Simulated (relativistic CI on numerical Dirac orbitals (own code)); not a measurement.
**Db⁷⁺: q coefficients and field-shift factors**

These numbers are calculated, not measured: Dirac-Coulomb-Breit CI, KLI orbitals optimised for each configuration, derivatives by finite differences, unscaled Slater integrals, QED left out (own radial code, finite nucleus).

CI space (outside the closed core [Xe] 4f14 5d10): 5f12.6s2.6p6, 5f14.6s2.6p4, 5f13.6s2.6p5, 5f11.6s2.6p6.6d, 5f11.6s2.6p6.7s, 5f14.6s.6p5, 5f14.6p6, 5f13.6s.6p6. Levels of other configurations are missing.

With x = (α/α₀)² − 1 an excitation energy changes as ω = ω₀ + qx; K = 2q/ω₀ is the relative enhancement. Terms are leading LS components, so labels can repeat. The field-shift factor is F = δν/δ⟨r²⟩ for the transition from the lowest level.

Lowest level 5f12.6s2.6p6 3H_6.

```
            Level  ω₀ (cm⁻¹)  q (cm⁻¹)  F (GHz/fm²)
5f12.6s2.6p6 3F_4     3515.0      4127        -3.26
5f12.6s2.6p6 1D_2    19250.5      5001        0.584
5f12.6s2.6p6 3H_5    24994.0     20980         12.2
5f12.6s2.6p6 1G_4    29621.7     27920         7.53
5f12.6s2.6p6 3F_3    30120.5     49840        -12.1
5f13.6s2.6p5 1F_3    34586.3    109200        -63.6
5f13.6s2.6p5 3F_4    35114.9    124700          -78
5f13.6s2.6p5 3G_5    35926.6    132700        -84.7
5f12.6s2.6p6 3P_0    44419.6     10560         1.63
5f12.6s2.6p6 3P_2    45685.5     45350        -5.15
5f13.6s2.6p5 1D_2    49400.1    122600        -71.6
5f12.6s2.6p6 1I_6    53513.7     17830         16.5
5f12.6s2.6p6 3H_4    53697.0     47590         20.9
5f13.6s2.6p5 3F_3    57588.4    151200        -71.1
5f12.6s2.6p6 3P_1    57760.0     19400         16.9
5f13.6s2.6p5 3F_2    64297.2    151600        -71.2
5f12.6s2.6p6 1D_2    71911.0     44700         21.1
5f13.6s2.6p5 3D_1    72268.3    155400        -71.7
5f13.6s2.6p5 3G_4    72621.7    149800          -69
5f14.6s2.6p4 3P_2    83315.7    248700         -157
5f14.6s2.6p4 1S_0    95565.2    170300        -90.3
5f12.6s2.6p6 1S_0   120701.6    124100        -57.4
5f13.6s2.6p5 3D_3   256167.5    522100         -564
```

At this charge configurations can still be misplaced by up to about 7 % of their energy. Terms inside the open d or f shell come out 10 to 20 % too wide with unscaled integrals. Levels and lines within the n = 5 or 6 shells can be off by up to 10 % or somewhat more, and those that change n by about 2 %, since core polarisation is missing. Levels that differ in their count of f electrons can be misplaced by several ten thousand cm⁻¹, since the correlation energy of f electrons is missing or only estimated; rates across such gaps can be off by orders of magnitude.

Which transition from the lowest level has the largest |K|?

5f13.6s2.6p5 3G_5 at 35926.6 cm⁻¹, K = 7.39.
